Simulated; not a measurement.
Exchange energies: the exact (Fock) value of the Kohn-Sham orbitals and density-functional approximations, in hartree. Species: Ac+ [Rn] 7s2; Ra+ [Rn] 7s1; Sr [Kr] 5s2. All-electron calculation, non-relativistic Kohn-Sham, exchange-only PBE, spin-polarised, spherical densities, point nucleus. Program: a radial shooting solver on a logarithmic mesh with Libxc functionals. Every spin shell is full or empty, so the densities are truly spherical. Functionals are evaluated on that one density, not self-consistently.

functional       Ac+       Ra+        Sr
exact       -408.135  -401.166  -101.839
LDA          -393.16   -386.37   -96.315
revPBE       -406.93   -399.96   -101.60
RPBE         -407.05   -400.08   -101.67
PW86         -406.27   -399.32   -101.85
WC           -405.56   -398.61   -100.88
SOGGA        -400.92   -394.03   -99.296
B86b         -407.96   -400.97   -101.90
G96          -409.90   -402.88   -102.17
APBE         -408.91   -401.91   -102.26
TPSS         -406.14   -399.20   -101.70
revTPSS      -404.33   -397.41   -100.99
r2SCAN       -407.15   -400.22   -101.79
MS2          -405.25   -398.33   -101.38
TASK         -400.80   -393.98   -99.352

Time and hardware: 3 timed runs behind this needed 0.16 to 0.26 s of wall time each, on one thread (processor not recorded).
